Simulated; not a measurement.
Two isomers of C3H7NSe: A = `C=C([SeH])CN`, B = `CC(=N)C[SeH]`.

Isolated molecules relaxed with PBE0-D4/def2-TZVP; ΔE leaves out vibrations. CCSD(T)/CBS is the MP2 limit (def2-TZVPP, def2-QZVPP) plus CCSD(T) − MP2 in def2-TZVPP, frozen cores. Functionals use def2-TZVPP. B3LYP here is the variant with VWN-RPA as its local correlation; programs differ in this. For Se outer-core shells are correlated without core-valence functions, which leaves a few kJ/mol of doubt a bond. Scalar relativity is left out up to krypton. Each species was taken in one conformer, which may not be the lowest.

A:

Z-matrix (Å, degrees):
```
C
N 1 1.452
C 1 1.502 2 112.0
H 1 1.095 2 107.5 3 119.0
H 1 1.100 2 114.0 3 -122.2
H 2 1.012 1 111.0 3 69.7
H 2 1.011 1 111.1 3 -170.0
Se 3 1.906 1 116.2 2 52.6
C 3 1.328 1 122.6 2 -130.8
H 8 1.472 3 91.8 1 -24.8
H 9 1.083 3 122.5 1 -178.9
H 9 1.085 3 120.1 1 0.3
```

B:

```xyz
12

C     0.798   -0.867   -0.605
C     0.190    0.492   -0.432
N     0.192    1.420   -1.295
C    -0.472    0.776    0.881
Se   -2.137   -0.236    1.133
H     0.031   -1.640   -0.512
H     1.279   -0.965   -1.578
H     1.542   -1.055    0.176
H     0.666    1.121   -2.147
H     0.175    0.547    1.728
H    -0.760    1.825    0.919
H    -1.504   -1.418    1.733
```

(1) Which isomer does CCSD(T)/CBS put lower? Give the gap. (Best estimate.)

(2) Give E(B) − E(A) in kcal/mol with PBE-D4, B2PLYP, ωB97M-V, PBE0-D4, MP2/def2-TZVPP, B3LYP-D4, HF/def2-TZVPP. (Estimate.)

Largest T1 diagnostic: 0.010.

Results:

(1) Computed: B, by 9.0 kcal/mol.

(2) Computed: PBE-D4 -8.8, B2PLYP -9.6, ωB97M-V -9.7, PBE0-D4 -9.0, MP2/def2-TZVPP -8.7, B3LYP-D4 -9.5, HF/def2-TZVPP -12.0. None reverses the order clearly.

In def2-TZVPP, CCSD(T) changes the Hartree–Fock value by +2.4 kcal/mol (the triples alone add +0.3 kcal/mol) and MP2 changes it by +3.3 kcal/mol.

Wall times of runs on species here (12 atoms): PBE-D4/def2-TZVPP single point (2 runs), 3.2 to 3.7 s each; B3LYP-D4/def2-TZVPP single point (2 runs), 6 to 7.5 s each; B97M-V/def2-TZVPP single point, 10 s; PBE0-D4/def2-TZVP relaxation (2 runs), 33 to 57 s each; MP2/def2-QZVPP single point (2 runs), 46 s each; CCSD(T)/def2-TZVPP single point (2 runs), 5.8 to 7.2 min each. They ran on 4 threads of Arm Neoverse V1 (where recorded). Some hosts were shared, so the times are rough. The program was a development build.
